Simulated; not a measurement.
Born–Oppenheimer molecular dynamics of ClH3Sn (5 atoms, charge 0, multiplicity 1). It starts at the highest image of a converged band, a first-order saddle point between two minima.

Theory: RKS PBE/def2-TZVP.

- ensemble: NVE (velocity Verlet)
- time step: 0.5 fs
- steps asked: 200
- starting velocities drawn for: 300 K
- seed: 2633

Frames 5 fs apart, positions in Å, forces in eV/Å.

Velocities at 40 fs (Å/ps):

```
Sn 2.27 -0.02 2.44
Cl -5.78 0.03 -10.24
H -41.73 -1.88 7.84
H -10.73 2.09 34.23
H -11.18 1.44 31.00
```

```xyz
5
Properties=species:S:1:pos:R:3:forces:R:3 time_fs=40 energy_less_start_eV=-0.424 T=1394
Sn 0.306 -0.002 -0.378 -1.08 -0.07 -0.74
Cl 1.168 0.003 1.820 0.26 -0.02 -0.62
H 0.524 0.043 -2.089 1.74 -0.15 -0.28
H -0.558 1.399 -0.735 -0.56 0.72 0.85
H -0.656 -1.361 -0.708 -0.37 -0.49 0.79
5
Properties=species:S:1:pos:R:3:forces:R:3 time_fs=45 energy_less_start_eV=-0.764 T=2269
Sn 0.316 -0.002 -0.367 -2.57 0.24 -1.41
Cl 1.141 0.003 1.768 0.84 -0.04 0.43
H 0.518 0.019 -2.090 1.35 -0.07 0.06
H -0.658 1.468 -0.470 0.20 -0.29 0.47
H -0.742 -1.396 -0.466 0.18 0.15 0.45
5
Properties=species:S:1:pos:R:3:forces:R:3 time_fs=50 energy_less_start_eV=-0.922 T=2677
Sn 0.320 -0.001 -0.358 -3.26 0.28 -1.90
Cl 1.119 0.003 1.719 1.60 -0.05 1.82
H 0.828 -0.023 -2.067 0.48 0.00 0.90
H -0.720 1.483 -0.106 0.63 -0.78 -0.46
H -0.791 -1.402 -0.126 0.55 0.55 -0.36
5
Properties=species:S:1:pos:R:3:forces:R:3 time_fs=55 energy_less_start_eV=-0.778 T=2305
Sn 0.319 -0.001 -0.354 -2.13 -0.03 -2.20
Cl 1.109 0.003 1.682 2.37 -0.06 3.29
H 1.255 -0.063 -1.851 -0.23 0.06 0.75
H -0.654 1.342 0.157 -0.02 0.22 -0.97
H -0.727 -1.300 0.133 0.01 -0.19 -0.88
5
Properties=species:S:1:pos:R:3:forces:R:3 time_fs=60 energy_less_start_eV=-0.517 T=1635
Sn 0.313 0.000 -0.353 -0.67 -0.34 -2.36
Cl 1.114 0.002 1.667 2.47 -0.04 4.05
H 1.636 -0.091 -1.466 -0.54 0.07 0.02
H -0.598 1.261 0.205 -0.71 1.23 -0.84
H -0.664 -1.245 0.194 -0.55 -0.92 -0.87
5
Properties=species:S:1:pos:R:3:forces:R:3 time_fs=65 energy_less_start_eV=-0.793 T=2345
Sn 0.305 0.000 -0.358 -1.15 0.02 -0.99
Cl 1.135 0.000 1.680 1.57 0.01 3.46
H 1.891 -0.101 -1.072 -0.73 0.09 -0.57
H -0.670 1.413 0.040 0.23 -0.19 -0.99
H -0.704 -1.370 0.043 0.09 0.07 -0.91
5
Properties=species:S:1:pos:R:3:forces:R:3 time_fs=70 energy_less_start_eV=-1.050 T=3008
Sn 0.296 0.001 -0.364 -1.05 0.10 -0.60
Cl 1.167 -0.001 1.715 0.46 0.04 2.34
H 1.977 -0.091 -0.811 -0.61 0.07 -0.95
H -0.702 1.537 -0.344 0.68 -1.01 -0.40
H -0.728 -1.486 -0.312 0.52 0.80 -0.40
5
Properties=species:S:1:pos:R:3:forces:R:3 time_fs=75 energy_less_start_eV=-1.328 T=3722
Sn 0.284 0.001 -0.372 -0.07 -0.07 -0.65
Cl 1.202 -0.002 1.766 -0.41 0.04 1.11
H 1.930 -0.065 -0.770 0.07 0.01 -0.99
H -0.590 1.450 -0.821 0.21 -0.34 0.28
H -0.643 -1.433 -0.761 0.20 0.36 0.25
5
Properties=species:S:1:pos:R:3:forces:R:3 time_fs=80 energy_less_start_eV=-1.035 T=2969
Sn 0.272 0.001 -0.381 1.42 -0.17 -0.61
Cl 1.235 -0.002 1.825 -0.92 0.04 -0.17
H 1.886 -0.036 -0.951 0.08 -0.04 -0.36
H -0.429 1.291 -1.243 -0.33 0.60 0.55
H -0.515 -1.305 -1.158 -0.25 -0.43 0.60
5
Properties=species:S:1:pos:R:3:forces:R:3 time_fs=85 energy_less_start_eV=-0.421 T=1387
Sn 0.263 0.001 -0.392 1.96 0.05 -1.69
Cl 1.261 -0.003 1.883 -1.13 0.04 -1.09
H 1.851 -0.016 -1.214 -0.38 -0.07 0.50
H -0.332 1.244 -1.520 -0.24 0.32 1.20
H -0.434 -1.257 -1.406 -0.21 -0.34 1.08
5
Properties=species:S:1:pos:R:3:forces:R:3 time_fs=90 energy_less_start_eV=-0.265 T=985
Sn 0.258 0.001 -0.405 1.78 0.07 -1.43
Cl 1.280 -0.003 1.933 -1.17 0.03 -1.60
H 1.745 -0.013 -1.372 0.02 -0.09 0.66
H -0.297 1.279 -1.525 -0.35 0.22 1.25
H -0.407 -1.292 -1.406 -0.29 -0.23 1.12
5
Properties=species:S:1:pos:R:3:forces:R:3 time_fs=95 energy_less_start_eV=-0.742 T=2214
Sn 0.256 0.001 -0.422 1.37 -0.14 0.31
Cl 1.291 -0.002 1.973 -1.13 0.03 -1.83
H 1.653 -0.030 -1.388 0.72 -0.08 0.11
H -0.349 1.375 -1.244 -0.53 0.41 0.70
H -0.451 -1.387 -1.148 -0.42 -0.23 0.71
```

Of the whole run (100 fs, mean temperature of the second half 2370 K): The conserved energy stayed within 0.18 meV per atom of its start (net change -0.18 meV per atom), so the integration is sound. The kinetic energy rose, since the run started high on the potential surface and went downhill. A run of 0.1 ps of so small a system gives no equilibrium averages. The orbitals stay closed-shell, which can raise the energy where a bond breaks towards radicals; this wasn't checked here.

Time of the run: 4.2 min on 2 threads of Arm Neoverse V1 (shared host), peak memory 0.16 GiB.
